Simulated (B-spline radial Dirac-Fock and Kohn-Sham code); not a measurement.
**Photoemission from Bh³⁺ at Al Kα (taken as 1486.9 eV), detector at θ = 90°, φ = 0°**

System: Bh³⁺ in the configuration [Rn] 5f14 6d4 (predicted ground configuration). Method: Dirac-Hartree-Slater photoionisation with a Latter tail; cross sections with all multipoles, angular parameters from the dipole term and its interference with E2. Computed with a B-spline atomic structure program. Thresholds are orbital energies of the model. For linearly polarised light dσ/dΩ = σ/(4π) [1 + β P₂(cos θ) + (δ + γ cos²θ) sin θ cos φ], with θ from the polarisation vector and φ the angle between the beam and the projection of the electron momentum on the plane normal to the polarisation. The dipole factor is 1 + βP₂ and the non-dipole term is the rest of the bracket. Open shells are filled statistically over j.

```csv
subshell,threshold (eV),σ (kb),β,γ,δ,dipole factor,non-dipole term,dσ/dΩ (kb/sr)
4d3/2,1412.1,168,-0.09,0.09,-0.134,1.047,-0.134,12.2
4d5/2,1315.2,287,-0.03,-0.11,0.209,1.014,+0.209,28.0
4f5/2,866.8,642,0.58,-0.09,0.001,0.712,+0.001,36.4
4f7/2,838.6,823,0.64,-0.10,0.005,0.682,+0.005,45.0
5s,651.3,11.7,0.70,0.69,0.015,0.648,+0.015,0.615
5p1/2,557.2,7.59,0.41,0.75,0.020,0.797,+0.020,0.493
5p3/2,399.4,46.7,0.81,0.38,0.028,0.595,+0.028,2.31
5d3/2,260.9,52.1,0.63,0.23,0.021,0.684,+0.021,2.92
5d5/2,237.8,80.1,1.12,0.21,0.009,0.439,+0.009,2.86
5f5/2,77.57,75.6,0.99,-0.02,0.021,0.505,+0.021,3.17
5f7/2,73.19,95.5,1.02,-0.03,0.024,0.488,+0.024,3.89
6s,134.1,3.11,0.91,0.72,0.008,0.543,+0.008,0.136
6p1/2,102.4,1.91,0.74,0.89,-0.020,0.628,-0.020,0.0926
6p3/2,72.65,8.84,0.96,0.38,0.008,0.520,+0.008,0.372
6d3/2,36.85,2.33,0.76,0.20,0.005,0.620,+0.005,0.116
6d5/2,34.43,3.37,1.22,0.16,0.000,0.391,0.000,0.105
```
